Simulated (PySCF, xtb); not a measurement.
C4H7BO, SMILES C#CB(C)OC.

GFN2-xTB (xtb) at its own geometry gives an orbital gap of 4.79 eV and a dipole moment of 1.68 D.

The structure is a stationary point at PBE0-D3(BJ)/def2-SVP. This is a generated structure with no PubChem entry under its InChIKey; it may be hypothetical. One conformer was computed; it need not be the lowest.

What does PBE/def2-TZVP run with PySCF give? (The exact figures need the calculation; the answer reports its results.)

gap 4.93 eV (levels -6.60 and -1.67 eV), dipole 1.41 D.
